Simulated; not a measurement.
Reactions of CH$_{3}$F$_{3}$Si, SMILES `FC(F)(F)[SiH3]`.

Computed with an electronic-structure code on PBE0-D4/def2-TZVP structures; ΔE is electronic, products minus reactants. CBS: MP2 limit from def2 TZ/QZ plus the TZ coupled-cluster correction, frozen cores. This one scheme is used for every species. Functionals use def2-TZVPP. def2 core potentials past Kr. For Br, Ga, In outer-core shells are correlated without core-valence functions, which leaves a few kJ/mol of doubt a bond. Scalar relativity is left out up to krypton. One conformer a species, not always the lowest.

```csv
reaction,PBE-D4 (kJ/mol),PBE0-D4 (kJ/mol),HF/CBS(def2) (kJ/mol),CCSD/CBS(def2) (kJ/mol)
`FC(F)(F)[SiH3]` + `[OH][In]([SH])[Br]` → `[SiH3][O][In]([SH])[Br]` + trifluoromethane,-112,-126,-164,-139
`FC(F)(F)[SiH3]` + `N=CS` → `[SiH3]/N=C\S` + trifluoromethane,-67,-71,-81,-70
`FC(F)(F)[SiH3]` + `C=N[SiH2]Cl` → `C=N[SiH]([SiH3])Cl` + trifluoromethane,-42,-45,-29,-33
`FC(F)(F)[SiH3]` + `FC=C(F)F` → `FC(F)=C(F)C(F)(F)F` + SiH₄,13,9,10,16
`FC(F)(F)[SiH3]` + `C=C[SiH2]N` → `C=C[SiH2]N[SiH3]` + trifluoromethane,-77,-87,-106,-93
`FC(F)(F)[SiH3]` + `[NH2][GaH][SiH3]` → `[SiH3][NH][GaH][SiH3]` + trifluoromethane,-75,-85,-104,-90
`FC(F)(F)[SiH3]` + H₂O → `OC(F)(F)[SiH3]` + H–F,-7,-8,-1,-9
`FC(F)(F)[SiH3]` + CH₃NH₂ → `CNC(F)(F)F` + SiH₄,-21,-29,-39,-25
`FC(F)(F)[SiH3]` + `BN[SiH2]Cl` → `BN([SiH3])[SiH2]Cl` + trifluoromethane,-60,-70,-82,-75
```

Task: Give the CCSD(T)/CBS values in the same order. (An estimate is asked.)

Result: the program gave: -136, -71, -33, 15, -91, -88, -10, -25, -75 kJ/mol.

Largest T1 diagnostic: 0.015, for `[SiH3]/N=C\S`.

Wall-clock times of runs on species here (2 to 14 atoms): PBE-D4/def2-TZVPP single point (22 runs), 0.2 to 6 s each on 2 to 4 threads, plus one NVIDIA H100 GPU for one of the runs; PBE0-D4/def2-TZVP vibrational analysis (16 runs), 0.8 s to 5.3 min each on 2 to 4 threads, plus one NVIDIA H100 GPU for one of the runs. They ran on various AMD EPYC, Arm Neoverse and Intel Xeon processors (where recorded). Some hosts and some GPUs were shared, and the program was a development build.
